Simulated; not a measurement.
Values are calculated unless marked as measured or tabulated.
Rf4+, 100 electrons, occupied as [Rn] 5f14.

Level of theory: non-relativistic Kohn-Sham, exchange-only B88, spin-polarised, spherical densities, point nucleus; relativity is left out, which matters for an element this heavy (a radial shooting solver on a logarithmic mesh with Libxc functionals).

Energy parts (eV):
| part | energy |
|---|---|
| total | -934285.69 |
| kinetic | 934285.69 |
| electron-nucleus | -2213648.17 |
| Hartree | 359429.10 |
| exchange | -14352.30 |

Orbitals (lengths in bohr, moments of r in powers of bohr):
[
 {"orbital": "1s", "occ.": "2", "eigenvalue (eV)": "-129629.8", "<r^2>": "0.0002819", "<1/r>": "103.4"},
 {"orbital": "2s", "occ.": "2", "eigenvalue (eV)": "-23074.43", "<r^2>": "0.004288", "<1/r>": "24.66"},
 {"orbital": "2p", "occ.": "6", "eigenvalue (eV)": "-22419.21", "<r^2>": "0.003138", "<1/r>": "24.71"},
 {"orbital": "3s", "occ.": "2", "eigenvalue (eV)": "-6074.780", "<r^2>": "0.02536", "<1/r>": "9.818"},
 {"orbital": "3p", "occ.": "6", "eigenvalue (eV)": "-5745.092", "<r^2>": "0.02299", "<1/r>": "9.791"},
 {"orbital": "3d", "occ.": "10", "eigenvalue (eV)": "-5128.590", "<r^2>": "0.01719", "<1/r>": "9.758"},
 {"orbital": "4s", "occ.": "2", "eigenvalue (eV)": "-1654.909", "<r^2>": "0.1091", "<1/r>": "4.557"},
 {"orbital": "4p", "occ.": "6", "eigenvalue (eV)": "-1495.960", "<r^2>": "0.1082", "<1/r>": "4.489"},
 {"orbital": "4d", "occ.": "10", "eigenvalue (eV)": "-1197.686", "<r^2>": "0.1041", "<1/r>": "4.357"},
 {"orbital": "4f", "occ.": "14", "eigenvalue (eV)": "-779.0332", "<r^2>": "0.09131", "<1/r>": "4.162"},
 {"orbital": "5s", "occ.": "2", "eigenvalue (eV)": "-395.8409", "<r^2>": "0.4333", "<1/r>": "2.195"},
 {"orbital": "5p", "occ.": "6", "eigenvalue (eV)": "-329.4105", "<r^2>": "0.4627", "<1/r>": "2.108"},
 {"orbital": "5d", "occ.": "10", "eigenvalue (eV)": "-210.4023", "<r^2>": "0.5444", "<1/r>": "1.915"},
 {"orbital": "5f", "occ.": "14", "eigenvalue (eV)": "-65.7576", "<r^2>": "0.9109", "<1/r>": "1.489"},
 {"orbital": "6s", "occ.": "2", "eigenvalue (eV)": "-84.2431", "<r^2>": "2.134", "<1/r>": "0.9302"},
 {"orbital": "6p", "occ.": "6", "eigenvalue (eV)": "-65.0078", "<r^2>": "2.609", "<1/r>": "0.8359"}
]

The highest occupied level is 6p at -65.008 eV. The density falls to 0.001 e/bohr^3 at r = 3.15 bohr.

Time and hardware: the calculation behind this needed 0.3 s on one thread (processor not recorded).
